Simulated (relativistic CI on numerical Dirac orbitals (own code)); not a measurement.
Line list: Electric-dipole lines, Lr⁹¹⁺

These numbers are calculated, not measured: Dirac-Coulomb-Breit CI, orbitals from a KLI potential per configuration, QED by a radiative potential, unscaled Slater integrals (own radial code, finite nucleus).

CI space (outside the closed core [Ne]): 3s², 3s3p, 3p², 3s3d, 3d², 3p3d, 3p4s, 3s4s, 3d4s, 3s4p, 3s4d, 3s4f, 3s5s, 3s5p, 4s², 3s5d. Levels of other configurations are missing.

| λ vac (nm) | Lower | Upper | A (s⁻¹) | gf | Branching (%) |
| --- | --- | --- | --- | --- | --- |
| 0.13553 | 3s3p ³P°2 [5] | 3s5d ³D3 [66] | 2.69e+14 | 5.19e-01 | 72.4 |
| 0.15111 | 3s3p ³P°1 [3] | 3s4d ³D2 [45] | 3.15e+14 | 5.40e-01 | 73.7 |
| 0.16355 | 3s² ¹S0 [1] | 3s4p ³P°1 [39] | 2.26e+14 | 2.72e-01 | 66.4 |
| 0.19154 | 3s3p ³P°2 [5] | 3s4d ³D3 [46] | 5.06e+14 | 1.95e+00 | 99.7 |
| 0.19316 | 3s3p ¹P°1 [6] | 3s4d ¹D2 [47] | 4.52e+14 | 1.26e+00 | 88.8 |
| 0.19854 | 3p² ¹D2 [7] | 3s4f ³F°3 [49] | 3.84e+14 | 1.59e+00 | 34.6 |
| 0.19960 | 3s3d ³D1 [9] | 3s4f ³F°2 [48] | 9.09e+14 | 2.71e+00 | 82.3 |
| 0.20061 | 3s3d ³D2 [10] | 3s4f ³F°3 [49] | 6.40e+14 | 2.70e+00 | 57.7 |
| 0.21000 | 3s3d ³D3 [13] | 3s4f ³F°4 [50] | 1.04e+15 | 6.17e+00 | 99.5 |
| 0.21061 | 3s3d ¹D2 [14] | 3s4f ¹F°3 [51] | 9.86e+14 | 4.59e+00 | 94.8 |
| 0.23444 | 3s3p ³P°2 [5] | 3s4s ³S1 [36] | 2.59e+14 | 6.39e-01 | 65.7 |
| 0.23449 | 3p3d ³F°4 [25] | 3d4s ³D3 [56] | 1.96e+14 | 1.13e+00 | 51.4 |
| 0.23598 | 3p3d ³F°3 [20] | 3d4s ³D2 [55] | 2.07e+14 | 8.66e-01 | 50.1 |
| 0.41950 | 3s4p ³P°2 [42] | 3s5d ³D3 [66] | 9.62e+13 | 1.78e+00 | 25.8 |
| 0.55024 | 3s3p ³P°1 [3] | 3s3d ³D2 [10] | 9.01e+13 | 2.05e+00 | 100.0 |
| 0.55066 | 3p3d ³F°2 [11] | 3d² ³F2 [23] | 4.09e+13 | 9.31e-01 | 51.5 |
| 0.55253 | 3s3p ³P°0 [2] | 3s3d ³D1 [9] | 3.53e+13 | 4.85e-01 | 78.8 |
| 0.55382 | 3s3p ³P°2 [5] | 3p² ³P2 [17] | 5.41e+13 | 1.24e+00 | 50.6 |
| 0.55475 | 3p² ³P1 [8] | 3p3d ³P°1 [21] | 4.34e+13 | 6.01e-01 | 46.1 |
| 0.55512 | 3p² ¹D2 [7] | 3p3d ³D°2 [19] | 4.54e+13 | 1.05e+00 | 48.7 |
| 0.55578 | 3s3d ³D3 [13] | 3p3d ³D°3 [27] | 3.00e+13 | 9.72e-01 | 54.9 |
| 0.55597 | 3p² ³P0 [4] | 3p3d ³D°1 [12] | 5.36e+13 | 7.45e-01 | 99.7 |
| 0.55605 | 3p3d ³P°2 [15] | 3d² ³P2 [30] | 3.14e+13 | 7.27e-01 | 73.8 |
| 0.55627 | 3s3p ³P°0 [2] | 3p² ³P1 [8] | 2.79e+13 | 3.88e-01 | 55.7 |
| 0.55661 | 3p3d ³F°3 [16] | 3d² ¹G4 [31] | 3.75e+13 | 1.57e+00 | 95.8 |
| 0.55720 | 3s3d ¹D2 [14] | 3p3d ¹P°1 [28] | 5.54e+13 | 7.73e-01 | 96.1 |
| 0.55799 | 3s² ¹S0 [1] | 3s3p ¹P°1 [6] | 7.25e+13 | 1.02e+00 | 99.9 |
| 0.55852 | 3s3d ³D1 [9] | 3p3d ³P°1 [21] | 3.50e+13 | 4.91e-01 | 37.2 |
| 0.55886 | 3s4s ³S1 [36] | 3p4s ³P°2 [52] | 5.53e+13 | 1.29e+00 | 19.4 |
| 0.56037 | 3s3p ¹P°1 [6] | 3p² ¹S0 [18] | 1.06e+14 | 4.99e-01 | 99.9 |
| 0.56202 | 3p3d ³F°3 [16] | 3d² ³F3 [29] | 2.22e+13 | 7.37e-01 | 54.4 |
| 0.56229 | 3s3d ¹D2 [14] | 3p3d ³D°3 [27] | 2.20e+13 | 7.30e-01 | 40.3 |
| 0.56246 | 3s3d ³D1 [9] | 3p3d ³D°2 [19] | 3.19e+13 | 7.57e-01 | 34.3 |
| 0.56284 | 3s3p ³P°1 [3] | 3p² ³P1 [8] | 2.20e+13 | 3.13e-01 | 44.0 |
| 0.56567 | 3p3d ³D°1 [12] | 3d² ³F2 [23] | 3.84e+13 | 9.20e-01 | 48.3 |
| 0.56679 | 3s3d ³D3 [13] | 3p3d ³F°4 [25] | 5.11e+13 | 2.22e+00 | 99.9 |
| 0.56793 | 3s3d ³D2 [10] | 3p3d ³F°3 [20] | 8.82e+13 | 2.99e+00 | 99.1 |
| 0.56829 | 3s3p ¹P°1 [6] | 3p² ³P2 [17] | 5.27e+13 | 1.27e+00 | 49.3 |
| 0.56900 | 3s3d ¹D2 [14] | 3p3d ¹D°2 [26] | 4.12e+13 | 1.00e+00 | 74.9 |
| 1.3715 | 3s4s ³S1 [36] | 3s4p ³P°2 [42] | 1.26e+13 | 1.78e+00 | 19.7 |
| 1.3842 | 3s4p ³P°1 [39] | 3s4d ³D2 [45] | 1.12e+13 | 1.60e+00 | 2.6 |
| 1.7656 | 3s3p ³P°2 [5] | 3s3d ³D3 [13] | 1.58e+12 | 5.18e-01 | 100.0 |
| 1.7857 | 3p² ³P2 [17] | 3p3d ³D°3 [27] | 2.57e+12 | 8.59e-01 | 4.7 |
| 2.7587 | 3s5s ³S1 [58] | 3s5p ³P°2 [62] | 4.02e+12 | 2.29e+00 | 6.0 |
| 2.7829 | 3s5p ³P°1 [61] | 3s5d ³D2 [65] | 3.76e+12 | 2.18e+00 | 1.1 |

Terms are leading LS components. Brackets give the number of a level in order of energy, since labels repeat. The list gives strong lines, with weight on those to low levels, without lines whose two gauges differ by over a factor of 2.5. Levels whose partners in the same complex of configurations lie outside the list can be far off, and so can their lines. Rates are taken at the computed energies, electric ones in the length gauge.

At this charge energies of transitions that change n are usually good to better than 1 %, and those within a shell (Δn = 0) to a few per cent.

Task: From the table, what is the radiative lifetime of 3p3d ³D°3?

Result: The listed rates from this level add up to about 5.46e+13 s⁻¹, 100 % of its decay; with all channels τ = 1.83e-14 s.

LS names give the leading component of a level, which can be under half, so a name can repeat, a term be missing and a line seem to break the LS rules.

Time and hardware: the run behind this took 0.83 s (wall time) on one thread (processor not recorded).
